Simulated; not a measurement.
One start relaxed at several levels (unnamed code in def2-TZVPD; correlated levels with the program's default frozen cores; r2SCANh unrestricted, CAM-B3LYP unrestricted, MP2 restricted, CCSD(T) restricted): [CH2N]−, multiplicity 1.

```xyz
4

C      0.0593    -0.0196    -0.0005
N      1.2370    -0.2577     0.0255
H     -0.8322    -0.8084    -0.0214
H     -0.4640     1.0858    -0.0037
```
Charge -1, spin multiplicity 1.

MP2 started from a stationary point reached with r2SCANh/def2-TZVPD; CCSD(T) started from a stationary point reached with r2SCANh/def2-TZVPD. Bonds are judged by distance (1.2 times the sum of covalent radii, 1.32 for bridging hydrogen, 1.5 where pieces are held stiffly; atoms across a flat four-ring of two O, N, S or halogen bridges, and doubly bridged s-block atoms, are not joined).

| level | first stationary point | lowering from it (kcal/mol) | final structure | point group | C–N bonds (Å) | C–H bonds (Å) | lowest mode (cm⁻¹) | rough cost (core-s, shared machine) |
|---|---|---|---|---|---|---|---|---|
| r2SCANh | minimum | 0.0 | same bonds, trigonal planar | C2v | 1.233 | 1.154 | 993 | 70 |
| CAM-B3LYP | minimum | 0.0 | same bonds, trigonal planar | C2v | 1.233 | 1.145 | 1002 | 60 |
| MP2 | minimum | 0.0 | same bonds, trigonal planar | C2v | 1.246 | 1.146 | 1010 | 40 (from a pre-relaxed start) |
| CCSD(T) | minimum | 0.0 | same bonds, trigonal planar | C2v | … | … | … | 500 (from a pre-relaxed start) |

Estimate the withheld CCSD(T) entries.


- CCSD(T), C–N bonds (Å): 1.252
- CCSD(T), C–H bonds (Å): 1.148
- CCSD(T), lowest mode (cm⁻¹): 960

No other multiplicity that converged ends lower.
r2SCANh, CAM-B3LYP: At the end point <S²> = 0.00.
